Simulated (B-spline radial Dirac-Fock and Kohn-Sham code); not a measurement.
## Compton profile of Po

System: the free polonium atom, [Xe] 4f14 5d10 6s2 6p4.

Input of the calculation (task.json; shells as n, l, electrons):

```json
{"items": [{
  "Z": 84,
  "q": 0,
  "cfg": [[1, 0, 2], [2, 0, 2], [2, 1, 6], [3, 0, 2], [3, 1, 6], [3, 2, 10], [4, 0, 2], [4, 1, 6], [4, 2, 10], [4, 3, 14], [5, 0, 2], [5, 1, 6], [5, 2, 10], [6, 0, 2], [6, 1, 4]],
  "A": 209,
  "rrms": 5.5628,
  "do": ["scatter"],
  "s": [0.0, 0.05, 0.1, 0.15, 0.2, 0.25, 0.3, 0.35, 0.4, 0.45, 0.5, 0.6, 0.7, 0.8, 0.9, 1.0, 1.1, 1.2, 1.4, 1.6, 1.8, 2.0, 2.5, 3.0, 3.5, 4.0, 5.0, 6.0],
  "pz": [0, 0.1, 0.2, 0.3, 0.4, 0.5, 0.6, 0.8, 1.0, 1.2, 1.4, 1.6, 1.8, 2.0, 2.5, 3.0, 4.0, 5.0, 7.0, 10.0, 15.0, 20.0, 30.0, 40.0, 60.0, 100.0],
  "hv_scatter": [1000, 2000, 5000, 8047.8, 10000, 17479.3, 20000, 30000, 50000, 100000, 200000, 500000, 1000000]
}]}
```

Launch: `python xray_run.py task.json out`

Method: the impulse approximation on relativistic Hartree-Fock (Dirac-Fock) wave functions, averaged over the configuration. Computed with a B-spline atomic structure program. pz is in atomic units of momentum; subshell profiles are per electron, for a selection of subshells; open shells are spread over both j values by their weights.

```tsv
pz	J total	J 2p1/2	J 4s1/2	J 6s1/2	J 6p3/2	tabulated J
0	11.65	0.0147	0.135	0.885	0.744	11.6
0.1	11.58	0.0147	0.135	0.853	0.743	11.5
0.2	11.35	0.0147	0.134	0.765	0.728	11.3
0.3	10.92	0.0147	0.134	0.641	0.681	10.9
0.4	10.32	0.0147	0.133	0.502	0.595	10.3
0.5	9.636	0.0147	0.132	0.371	0.484	9.64
0.6	8.950	0.0147	0.130	0.260	0.369	8.96
0.8	7.827	0.0147	0.127	0.118	0.182	7.85
1	7.103	0.0147	0.122	0.0611	0.0773	7.12
1.2	6.633	0.0147	0.117	0.0474	0.0328	6.64
1.4	6.258	0.0147	0.111	0.0465	0.0184	6.26
1.6	5.892	0.0147	0.105	0.0449	0.0154	5.89
1.8	5.511	0.0147	0.0985	0.0398	0.0152	5.51
2	5.123	0.0147	0.0916	0.0324	0.0148	5.12
2.5	4.229	0.0147	0.0741	0.0148	0.0104	4.23
3	3.565	0.0147	0.0576	0.00619	0.00536	3.57
4	2.832	0.0147	0.0323	0.00388	0.00132	2.83
5	2.404	0.0147	0.0189	0.00311	0.00103	2.40
7	1.661	0.0146	0.0136	0.000716	0.000579	1.66
10	0.9445	0.0144	0.0105	0.000398	0.000106	0.940
15	0.4661	0.0134	0.00210	9.17e-05	7.14e-05	0.470
20	0.2631	0.0117	0.00132	3.72e-05	1.94e-05	0.260
30	0.1032	0.00749	0.000571	1.79e-05	6.09e-06	0.100
40	0.04867	0.00414	0.000105	3.24e-06	4.40e-06	0.0490
60	0.01571	0.00114	4.07e-05	1.14e-06	< 1e-6	0.0160
100	0.003465	0.000125	1.75e-05	< 1e-6	< 1e-6	0.00350
```

J(0) = 11.65. The 6p3/2 subshell gives the largest part, 17 %.

Mean momentum ⟨p⟩ by subshell (a.u.): 1s1/2 94.3, 2s1/2 33.6, 2p1/2 44.0, 2p3/2 37.2, 3s1/2 16.9, 3p1/2 20.1, 3p3/2 18.1, 3d3/2 21.7, 3d5/2 21.0, 4s1/2 8.85, 4p1/2 9.96, 4p3/2 9.10, 4d3/2 10.1, 4d5/2 9.87, 4f5/2 10.5, 4f7/2 10.3, 5s1/2 4.01, 5p1/2 4.27, 5p3/2 3.87, 5d3/2 3.67, 5d5/2 3.54, 6s1/2 1.33, 6p1/2 1.26, 6p3/2 1.07.

Tabulated profile: Biggs, Mendelsohn and Mann, At. Data Nucl. Data Tables 16, 201 (1975), a Hartree-Fock calculation.
